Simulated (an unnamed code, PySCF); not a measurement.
System: CH₇N₂Si, net charge 0, doublet state. SMILES: C[Si](N)N
Coordinates optimised at B3LYP-D3(BJ)/def2-TZVP (unnamed code):
```
Si
N 1 1.7223
H 2 1.0050 1 123.32
H 2 1.0086 3 113.12 1 168.77
N 1 1.7334 2 105.34 3 147.65
H 5 1.0089 1 119.89 2 -59.76
H 5 1.0090 6 110.72 1 145.97
C 1 1.8885 2 114.71 3 -96.86
H 8 1.0907 1 110.55 2 60.85
H 8 1.0922 9 107.96 1 -122.03
H 8 1.0944 9 108.36 10 -117.70
```
Charge 0, spin multiplicity 2.

Unscaled harmonic wavenumbers (cm⁻¹) in rising order, each level at the stationary point that it reaches from this structure (no distance between atoms moves by over 0.3 Å); the order of modes can differ between levels, and a negative number is imaginary. B3LYP-D3(BJ)/def2-TZVP (PySCF, at the structure above): 108, 147, 214, 228, 255, 288, 356, 452, 636, 721, 756, 791, 824, 858, 903, 1267, 1452, 1460, 1567, 1589, 3014, 3089, 3109, 3556, 3561, 3644, 3677.

HF/3-21G (unnamed code): 128, 165, 177, 237, 288, 368, 534, 567, 683, 817, 854, 888, 934, 964, 1010, 1460, 1633, 1635, 1762, 1770, 3175, 3242, 3261, 3719, 3733, 3835, 3838. Zero-point energy 59.6 against 55.1 kcal/mol; where all levels lie over 400 cm⁻¹, the wavenumbers are on average 1.103 times those of B3LYP-D3(BJ)/def2-TZVP.

HF/6-31G* (unnamed code): 148, 208, 223, 253, 291, 322, 382, 493, 676, 792, 817, 851, 900, 942, 976, 1439, 1603, 1606, 1746, 1762, 3181, 3247, 3261, 3789, 3792, 3887, 3900. Zero-point energy 59.3 against 55.1 kcal/mol; where all levels lie over 400 cm⁻¹, the wavenumbers are on average 1.083 times those of B3LYP-D3(BJ)/def2-TZVP.
